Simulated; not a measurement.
Problem. The mean radii <r> (bohr) of the occupied orbitals of an atom or ion are listed with their occupations. Method: Dirac Kohn-Sham, PBE, spin-unpolarised, spherical densities, point nucleus; computed with a radial shooting solver on a logarithmic mesh with Libxc functionals.

| orbital | occ. | <r> |
|---|---|---|
| 1s1/2 | 2 | 0.01177 |
| 2s1/2 | 2 | 0.04853 |
| 2p1/2 | 2 | 0.03875 |
| 2p3/2 | 4 | 0.05031 |
| 3s1/2 | 2 | 0.1271 |
| 3p1/2 | 2 | 0.1188 |
| 3p3/2 | 4 | 0.1395 |
| 3d3/2 | 4 | 0.1196 |
| 3d5/2 | 6 | 0.1255 |
| 4s1/2 | 2 | 0.2741 |
| 4p1/2 | 2 | 0.2712 |
| 4p3/2 | 4 | 0.3103 |
| 4d3/2 | 4 | 0.3037 |
| 4d5/2 | 6 | 0.3148 |
| 4f5/2 | 6 | 0.2971 |
| 4f7/2 | 8 | 0.3024 |
| 5s1/2 | 2 | 0.5560 |
| 5p1/2 | 2 | 0.5725 |
| 5p3/2 | 4 | 0.6547 |
| 5d3/2 | 4 | 0.7143 |
| 5d5/2 | 6 | 0.7423 |
| 6s1/2 | 2 | 1.230 |
| 6p1/2 | 2 | 1.374 |
| 6p3/2 | 4 | 1.668 |
| 5f5/2 | 6 | 1.066 |
| 5f7/2 | 7 | 1.112 |
| 7s1/2 | 1 | 3.453 |

Name the element and its charge. Open shells, if any, fill j = l - 1/2 first.

Solution. Z = 101, mendelevium, charge +1: Md+ in [Rn] 5f13 7s1. The 1s radius gives Z: for a bare nucleus <r> = (2 gamma + 1)/(2Z) with gamma = sqrt(1 - (Z/c)^2), 0.01164 bohr for Z = 101, and screening makes it slightly larger (0.01177 here). The occupations add up to 100, and the charge is Z minus that.

Cost: the run behind this needed 0.22 s (wall time) on one thread (processor not recorded).
